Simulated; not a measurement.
## Ligand exchange: SiH2(CH3)Cl + BH(CH3)(SiH3) → CH7ClSi2 + BH2(CH3)

Species: SiH2(CH3)Cl ((chlorosilyl)methane), singlet; BH(CH3)(SiH3), singlet; CH7ClSi2 `[SiH3]C[SiH2]Cl`, singlet; BH2(CH3), singlet. The partners trade H for SiH3: C–H and B–SiH3 bonds give way to C–SiH3 and B–H.

Shapes, held fixed at every level: PBE0-D4/def2-TZVP. Flexible molecules stand in one conformer, not always the lowest. Programs: an electronic-structure code. The zero-point and thermal change to 298 K, harmonic and unscaled (PBE0-D4/def2-TZVP), is -2.9 kJ/mol.

| level | kind | ΔH(298 K) (kJ/mol) | less CCSD(T)/CBS estimate | core time (sum over the molecules) |
| --- | --- | --- | --- | --- |
| HF/def2-TZVPP | Hartree–Fock | -26.2 | -2.7 | – |
| SPW92/def2-TZVPP | LDA | -10.5 | +13.0 | 16 s |
| BHLYP-D4/def2-TZVPP | global hybrid | -25.4 | -1.9 | 37 s |
| PBE0-D4/def2-TZVPP | global hybrid | -16.2 | +7.3 | 37 s |
| r2SCAN0-D4/def2-TZVPP | global hybrid | -20.7 | +2.8 | 59 s |
| wB97M-V/def2-TZVPP | range-separated hybrid | -25.4 | -1.9 | 2.2 min |
| CCSD(T)/def2-SVP | coupled cluster or CI | -17.6 | +5.9 | 26 s |
| CCSD(T)/CBS estimate | coupled cluster or CI | -23.5 | 0.0 | 17 min |

The highest level, CCSD(T)/CBS estimate, gives ΔH(298 K) = -23.5 kJ/mol; the levels span -26.2 to -10.5. The column of differences is taken from that level and isn't an error. No measured value is set beside it here. The CBS estimate extrapolates MP2 from def2-TZVPP and def2-QZVPP and adds CCSD(T) − MP2 in the triple-zeta set, cores frozen. Core time is wall time times threads, on shared x86 and Arm servers, and rough.

Cost: 32 of the runs behind this (inputs of 7 to 11 atoms) took 0.71 s to 3.5 min of wall time each (median 4.7 s), on 2 to 4 threads (processor not recorded). For example: CCSD(T)/def2-SVP single point (4 runs), 0.81 to 4.5 s each; BHLYP-D4/def2-TZVPP single point (4 runs), 1.4 to 5.5 s each; wB97M-V/def2-TZVPP single point (4 runs), 3.8 to 19 s each; PBE0-D4/def2-TZVP vibrational analysis (4 runs), 38 s to 3.5 min each. This isn't a like-for-like benchmark. The program was a development build.
